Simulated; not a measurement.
O2+, 6 electrons, occupied as [He] 2s2 2p2 (the NIST ground configuration).

All-electron calculation, scalar-relativistic Kohn-Sham, r2SCAN, spin-polarised, spherical densities, finite nucleus; open shells are filled with parallel spins first; meta-GGA in the generalised Kohn-Sham scheme; Fermi nuclear charge, rms radius 2.6991 fm. Program: a radial shooting solver on a logarithmic mesh with Libxc functionals.

Energy parts (hartree):
part                      energy
total                  -73.28197
kinetic                 73.24481
electron-nucleus      -165.93765
Hartree                 26.83199
exchange-correlation    -7.42112

Orbitals (lengths in bohr, moments of r in powers of bohr; r(90%) holds 90 % of the orbital's charge):
| orbital | occ. | eigenvalue (hartree) | r(90%) | <r^4> | <r> |
|---|---|---|---|---|---|
| 1s up | 1 | -20.72210 | 0.357 | 0.007608 | 0.1994 |
| 1s down | 1 | -20.63760 | 0.355 | 0.007376 | 0.1984 |
| 2s up | 1 | -2.27687 | 1.59 | 2.682 | 1.016 |
| 2s down | 1 | -2.04677 | 1.65 | 3.118 | 1.050 |
| 2p up | 2 | -1.68160 | 1.63 | 3.026 | 0.9855 |
| 2p down | 0 | -1.44223 | 1.73 | 3.812 | 1.040 |

The highest occupied level is 2p up at -45.759 eV. Summed over all electrons, <r^2> = 5.050 bohr^2, which gives a Langevin (diamagnetic) susceptibility term of -4 x 10^-6 cm^3/mol. The density falls to 0.001 e/bohr^3 at r = 2.55 bohr. Spin moment in Bohr magnetons: 2. For comparison, the ionisation energy in NIST's Atomic Spectra Database is 54.936 eV (semi-empirical). In exact Kohn-Sham theory the highest level is minus the ionisation energy, but local and semilocal functionals leave it too shallow, through self-interaction and a potential that decays too fast; potentials with the right tail come closer.

Timing: the run behind this took 0.14 s on one thread (processor not recorded).
